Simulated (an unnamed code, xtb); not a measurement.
One start relaxed at several levels (xtb for GFN2-xTB, else the unnamed code in def2-TZVP; the unnamed code runs restricted): [H9Si4]+ (intended: bonds 9 H–Si, 3 Si–Si), every atom displaced at random, sigma 0.10 A.

```xyz
13

Si    -0.9633     2.7164    -1.4130
Si    -1.1000     0.4317    -0.4175
Si     1.0140    -0.4601     0.0281
Si     0.9570    -2.2189     1.5476
H     -0.1029     3.3021    -2.3934
H     -2.1658     3.9022    -1.2721
H     -2.0417     0.5714     0.6295
H     -1.9209    -0.4207    -1.6561
H      1.8149    -0.6007    -1.1879
H      1.6063     0.8934     0.7117
H      1.5002    -1.9914     2.8138
H     -0.4472    -2.7557     1.5442
H      1.8494    -3.3699     1.0652
```
Charge +1, spin multiplicity 1.

Saddle points are followed down their imaginary modes. Bonds are judged by distance (1.2 times the sum of covalent radii, 1.32 for bridging hydrogen, 1.5 where pieces are held stiffly; atoms across a flat four-ring of two O, N, S or halogen bridges, and doubly bridged s-block atoms, are not joined).

| level | first stationary point | lowering from it (kcal/mol) | final structure | point group | Si–Si bonds (Å) | Si–H bonds (Å) | lowest mode (cm⁻¹) | rough cost (core-s, shared machine) |
|---|---|---|---|---|---|---|---|---|
| GFN2-xTB | probably a shallow saddle point (29i cm⁻¹; another run reaches a lower structure with the same bonds) | 0.1 | same bonds | C1 | 2.344 to 2.381 | 1.459 to 1.478 | 21 | - |
| PBE | minimum | 0.0 | formed Si–H (bonds: 10 H–Si, 3 Si–Si) | C1 | 2.326 to 2.371 | 1.484 to 1.692 | 66 | 400 |
| B3LYP (VWN5) | minimum | 0.0 | formed Si–H (bonds: 10 H–Si, 3 Si–Si) | C1 | 2.329 to 2.377 | 1.471 to 1.686 | 70 | 1000 |
